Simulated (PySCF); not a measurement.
BClH5NO2, neutral, multiplicity 1. Atoms are numbered in the order given.

```xyz
10

B     -0.1465    -0.4011     0.0477
Cl    -0.0487     1.5159     0.2237
O      0.1024    -1.0352     1.2812
H      0.3146    -0.3895     1.9634
O     -1.2210    -0.8823    -0.7175
H     -1.9896    -1.0241    -0.1537
N      1.1398    -0.6830    -0.9706
H      1.2892    -1.6925    -1.0526
H      1.9884    -0.2366    -0.6185
H      0.9274    -0.3012    -1.8952
```

Geometry: B3LYP-D3(BJ)/def2-SVP. The structure was generated by enumeration; whether it is a known compound was not checked. Other conformers were not sampled.

Computed with PBE0/pcSseg-1 (PySCF).

GIAO shieldings, no solvent; atoms listed in one row are averaged. δ = σ(ref) − σ: ¹¹B against BF3 (σ = 88.8 ppm); ³⁵Cl against HCl (σ = 945.9 ppm); ¹⁷O against H2O (σ = 334.2 ppm); ¹H against TMS (σ = 31.56 ppm); ¹⁵N against NH3 (σ = 267.4 ppm), references at their B3LYP-D3(BJ)/def2-TZVP geometries, non-relativistic (without spin–orbit terms, shifts of atoms bonded to Cl or Br come out too high).

Computed chemical shifts:
| nucleus | atoms | count | δ (ppm) |
|---|---|---|---|
| ¹¹B | B1 | 1 | -9.4 |
| ³⁵Cl | Cl2 | 1 | 60.3 |
| ¹⁷O | O3 | 1 | 85.3 |
| ¹⁷O | O5 | 1 | 81.3 |
| ¹H | H8, H9, H10 | 3 | 3.01 |
| ¹H | H4, H6 | 2 | 1.66 |
| ¹⁵N | N7 | 1 | 73.0 |
